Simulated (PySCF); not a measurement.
In(NMe3)Cl3, C3H9Cl3InN.
Z-matrix (Å and degrees, PBE0-D3(BJ)/def2-SVP geometry), rows numbered from 1:
```
In
N   1  2.2845
C   2  1.4669  1  107.54
C   2  1.4676  1  107.41  3   119.84
C   2  1.4671  1  107.76  3  -120.24
H   3  1.1038  2  110.70  1   179.82
H   3  1.0990  2  109.21  1    59.10
H   3  1.0990  2  109.26  1   -59.61
H   4  1.0989  2  109.27  1   -59.43
H   4  1.0988  2  109.25  1    59.27
H   4  1.1039  2  110.65  1   179.97
H   5  1.0991  2  109.17  1   -59.58
H   5  1.0990  2  109.28  1    59.23
H   5  1.1038  2  110.67  1   179.93
Cl  1  2.3554  2   99.21  3    60.71
Cl  1  2.3509  2   98.95  3   -59.49
Cl  1  2.3526  2   98.17  3  -177.58
```

The closed-shell ground state was solved at several levels (PySCF, density fitting, gas phase). Atoms past krypton carry effective core potentials; spin–orbit coupling is left out.

```tsv
level	basis functions	total energy (Eh)	HOMO (eV)	LUMO (eV)	gap (eV)	dipole (D)
PBE0/pcSseg-1 (def2-TZVP on In)	235	-1744.6744	-8.71	-1.77	6.94	6.24
wB97X-D/def2-SVPD	265	-1744.8741	-10.61	-0.25	10.36	6.21
```

**Question.** What might wB97X-D/pcSseg-1 (def2-TZVP on In) (235 basis functions) give for the same quantities?

**Answer.** Total energy -1745.3407 Eh, HOMO -10.65 eV, LUMO -0.12 eV, gap 10.53 eV, dipole 6.34 D.

**Question.** Over all these levels, which gives the widest orbital gap and which the narrowest?

**Answer.** wB97X-D/pcSseg-1 (def2-TZVP on In) (range-separated hybrid) has the widest, 10.53 eV, and PBE0/pcSseg-1 (def2-TZVP on In) (global hybrid, 25 % exact exchange) the narrowest, 6.94 eV. The two share the basis. From the narrowest to the widest the HOMO moves by -1.94 eV and the LUMO by +1.65 eV.

**Question.** How far do the dipole and the HOMO energy spread over the levels?

**Answer.** The dipole runs from 6.21 to 6.34 D (mean 6.26 D) and the HOMO from -10.65 to -8.71 eV.

Note: wB97X-D ran without an empirical dispersion term, which enters the total energy and its gradient alone.

Wall-clock times with 17 atoms in the input: PBE0/pcSseg-1 In:def2-TZVP NMR shielding, 70 s; wB97X-D/pcSseg-1 In:def2-TZVP NMR shielding, 88 s; TDDFT wB97X-D/def2-SVPD, 2.5 min. They ran on one thread of Arm Neoverse V1. Each time covers all that its run computed. The hosts were shared with other jobs.
